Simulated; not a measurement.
`OC#[C][GeH3]` and `OC#C[SiH3]` differ in one atom or group.

PBE0-D4/def2-TZVP geometries, multiplicity 1. Each molecule was computed in one conformer, which needn't be the lowest.

Scalar relativity is left out up to krypton.

```tsv
property	`OC#[C][GeH3]`
HOMO energy (PBE/def2-TZVPP) / eV	-5.93
HOMO–LUMO gap (PBE0/def2-TZVPP) / eV	7.48
ideal-gas entropy at 298 K and 1 bar (rigid rotor, harmonic PBE0-D4/def2-TZVP) / J/(mol·K)	340
HOMO energy (PBE0/def2-TZVPP) / eV	-7.19
LUMO energy (B3LYP/def2-TZVPP) / eV	-0.11
HOMO–LUMO gap (PBE/def2-TZVPP) / eV	5.27
```

Problem. What does the change do to each property? (Best estimate.)

Solution. The calculation gave: 
```json
{"property": "HOMO energy (PBE/def2-TZVPP) / eV", "`OC#C[SiH3]`": "-6.09", "shift": "-0.16"}
{"property": "HOMO–LUMO gap (PBE0/def2-TZVPP) / eV", "`OC#C[SiH3]`": "7.47", "shift": "-0.01"}
{"property": "ideal-gas entropy at 298 K and 1 bar (rigid rotor, harmonic PBE0-D4/def2-TZVP) / J/(mol·K)", "`OC#C[SiH3]`": "326", "shift": "-14"}
{"property": "HOMO energy (PBE0/def2-TZVPP) / eV", "`OC#C[SiH3]`": "-7.35", "shift": "-0.16"}
{"property": "LUMO energy (B3LYP/def2-TZVPP) / eV", "`OC#C[SiH3]`": "-0.25", "shift": "-0.14"}
{"property": "HOMO–LUMO gap (PBE/def2-TZVPP) / eV", "`OC#C[SiH3]`": "5.26", "shift": "-0.01"}
```

Modes under 60 cm⁻¹, often nearly free rotors, make the harmonic entropy too high.

B3LYP here is the variant with VWN-RPA as its local correlation; programs differ in this.

Positive LUMOs are unbound, so they and the gaps depend on the basis.

Wall times of runs on species here (8 atoms): PBE0-D4/def2-TZVPP single point (2 runs), 2.2 to 3.2 s each; PBE0-D4/def2-TZVP relaxation (2 runs), 19 to 25 s each; PBE0-D4/def2-TZVP vibrational analysis (2 runs), 81 s to 2.1 min each. They ran on 2 to 4 threads of Arm Neoverse V2 (where recorded). Some hosts were shared, so the times are rough. The program was a development build.
